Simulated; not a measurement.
Pr III, 57 electrons, occupied as [Xe] 4f3 (the NIST ground configuration).

All-electron calculation, scalar-relativistic Kohn-Sham, r2SCAN, spin-polarised, spherical densities, finite nucleus; open shells are filled with parallel spins first (spin-orbit coupling, left out, can overturn this in heavy ions); meta-GGA in the generalised Kohn-Sham scheme; Fermi nuclear charge, rms radius 4.8919 fm. Program: a radial shooting solver on a logarithmic mesh with Libxc functionals.

Energy parts (hartree):
total: -9237.3983
kinetic: 9810.5008
electron-nucleus: -22383.8338
Hartree: 3552.0441
exchange-correlation: -216.1093

Orbitals (lengths in bohr, moments of r in powers of bohr; <r^-3> diverges for s and p1/2):
orbital  occ.  eigenvalue (hartree)  <r^-3>   <1/r>      <r^4>
1s up       1             -1539.533       -   64.68  1.648e-06
1s down     1             -1539.533       -   64.68  1.648e-06
2s down     1             -248.7720       -   14.94  0.0002700
2s up       1             -248.7712       -   14.94  0.0002700
2p down     3             -222.5220    8484   14.11  0.0001985
2p up       3             -222.5215    8484   14.11  0.0001985
3s up       1             -54.30664       -   5.446    0.01081
3s down     1             -54.27322       -   5.449    0.01079
3p up       3             -45.94532    1719   5.145    0.01132
3p down     3             -45.91173    1721   5.147    0.01130
3d up       5             -34.21240   234.1   4.873   0.009375
3d down     5             -34.18586   234.4   4.875   0.009342
4s up       1             -11.31463       -   2.260     0.2789
4s down     1             -11.21563       -   2.261     0.2782
4p up       3              -8.57007   366.5   2.083     0.3670
4p down     3              -8.46837   367.1   2.085     0.3663
4d up       5              -4.63174   41.18   1.817     0.6207
4d down     5              -4.52620   41.24   1.818     0.6232
5s up       1              -1.96491       -  0.8757      9.516
5s down     1              -1.90210       -  0.8616      10.12
5p up       3              -1.29530   50.90  0.7480      17.69
5p down     3              -1.24750   48.34  0.7342      18.84
4f up       3              -0.52148   4.383   1.208      8.527
5d up       0              -0.48684   3.044  0.5005      100.8
6s up       0              -0.45407       -  0.3379      366.4
5d down     0              -0.44941   2.977  0.4974      106.7
4f down     0              -0.42576   4.227   1.180      11.31
6p up       0              -0.32356   6.517  0.2697      849.1

The highest occupied level is 4f up at -14.190 eV. For comparison, the ionisation energy in NIST's Atomic Spectra Database is 21.624 eV (measured). In exact Kohn-Sham theory the highest level is minus the ionisation energy, but local and semilocal functionals leave it too shallow, through self-interaction and a potential that decays too fast; potentials with the right tail come closer.

Cost: the calculation behind this took 0.22 s of wall time on one thread (processor not recorded).
